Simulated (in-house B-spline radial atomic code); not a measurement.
Binding energies in the protactinium ion Pa⁷⁺

NIST's tabulated ground configuration is [Xe] 4f14 5d10 6s2 6p4; each binding energy is the energy of the ion with one electron taken from that subshell, relaxed, less that of the parent. Level of theory: Dirac-Hartree-Fock, average of configuration, Fermi nucleus of rms radius 5.69952 fm; calculated with a B-spline radial code for spherical atoms. Energies include first-order Breit, QED and recoil terms.

```csv
subshell,X-ray name,binding energy (eV),-ε (eV),relaxation (eV)
1s,K,112691,113499.0,100.0
2s,L1,21211.8,21367.5,58.4
3s,M1,5470.3,5522.3,31.4
3d3/2,M4,3708.4,3749.3,33.4
3d5/2,M5,3541.3,3578.7,32.4
4s,N1,1489.3,1506.9,12.7
4d3/2,N4,848.9,861.4,11.4
4d5/2,N5,808.9,820.3,10.9
4f5/2,N6,464.8,476.1,11.7
4f7/2,N7,454.8,465.7,11.4
5s,O1,408.2,412.8,3.6
5d3/2,O4,193.2,195.7,2.4
5d5/2,O5,185.6,187.8,2.2
6s,P1,131,131.7,0.5
6p,-,102.2,102.7,0.4
```

Relaxation = -ε minus the binding energy without Breit, QED and recoil terms.

Emission lines follow as differences of binding energies, with λ = 12398.42 eV·Å / E:

```
 line          holes  energy (eV)  wavelength (Å)
M5-N7  3d5/2 → 4f7/2       3086.5           4.017
M4-N6  3d3/2 → 4f5/2       3243.6          3.8224
```

**Question.** What does it cost to remove both a 4s and a 4d5/2 electron?

**Answer.** 2342 eV, which is 43.87 eV more than the two single binding energies together.

**Question.** What does it cost to remove both a 1s and a 6p electron?

**Answer.** 112810 eV, which is 17.82 eV more than the two single binding energies together.

**Question.** What does it cost to remove both a 3s and a 4f7/2 electron?

**Answer.** 5977.2 eV, which is 52.13 eV more than the two single binding energies together.

Cost: 37 timed runs behind this took 1.5 to 2.7 s of wall time each (median 2.3 s), on one thread (processor not recorded).
